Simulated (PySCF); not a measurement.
**ThS₂: from structure and modes to constants**

Level of theory: B3LYP in PySCF with Th Stuttgart RSC 1997 with ECP60, S def2-SVP; scalar-relativistic core potentials, no spin–orbit coupling; density-fitted integrals.

The singlet minimum has C2v symmetry. Masses (u): Th 232.03805, S 31.97207.

```xyz
3
charge 0 multiplicity 1, angstrom
Th    0.0000    0.0000   -0.2920
S     2.0077    0.0000    1.0602
S    -2.0077    0.0000    1.0602
```

Harmonic wavenumbers (cm⁻¹): 105.3 (a1, ×1), 433.3 (b2, ×1), 455.6 (a1, ×1).

Question: Find the vibrational entropy and heat capacity at 298.15 K.

Answer: With u = 1.43878 ω/T, each mode gives S = R[u/(eᵘ−1) − ln(1−e⁻ᵘ)] and C = R u² eᵘ/(eᵘ−1)².
```tsv
ω (cm⁻¹)	u	S (J/(mol K))	C (J/(mol K))
105.3	0.508	14.03	8.14
433.3	2.091	3.55	5.85
455.6	2.198	3.26	5.64
```
The sums over all modes are S = 20.8 and C = 19.6 J/(mol K); the softest mode gives 67 % of the entropy.

Question: Give the standard entropy (298.15 K, 1 bar) by its translational, rotational, vibrational and spin parts, and Cp.

Answer: Sackur–Tetrode with M = 295.98 u gives 179.8; rotation with symmetry number 2 gives 109.0; vibration 20.8; spin R ln 1 = 0.0. The total is 309.6 J/(mol K), and Cp = 4 R + 19.6 = 52.9 J/(mol K).

Other isomers or separated fragments may lie lower. Spin–orbit coupling, left out here, can matter for elements this heavy.

Timing: the PySCF run behind this (3 atoms in its input) took 30 s (wall time) on 4 threads (processor not recorded).
